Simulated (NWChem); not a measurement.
Two isomers of C4H6O, each optimised at PBE0/def2-SVP with NWChem. Flexible species stand in one conformer each, which need not be the lowest. 

A: C#CCOC
B: CC1=COC1

Which is lower in energy, by how much, and how do their other properties compare?

B is lower by 22.3 kcal/mol in electronic energy; with zero-point energies, B − A = -21.2 kcal/mol.
```csv
,A,B
highest occupied level (eV),-7.40,-6.13
orbital gap (eV),8.20,6.99
dipole (D),1.54,1.66
highest harmonic frequency (cm⁻¹),3490,3241
zero-point energy (kcal/mol),56.2,57.3
```
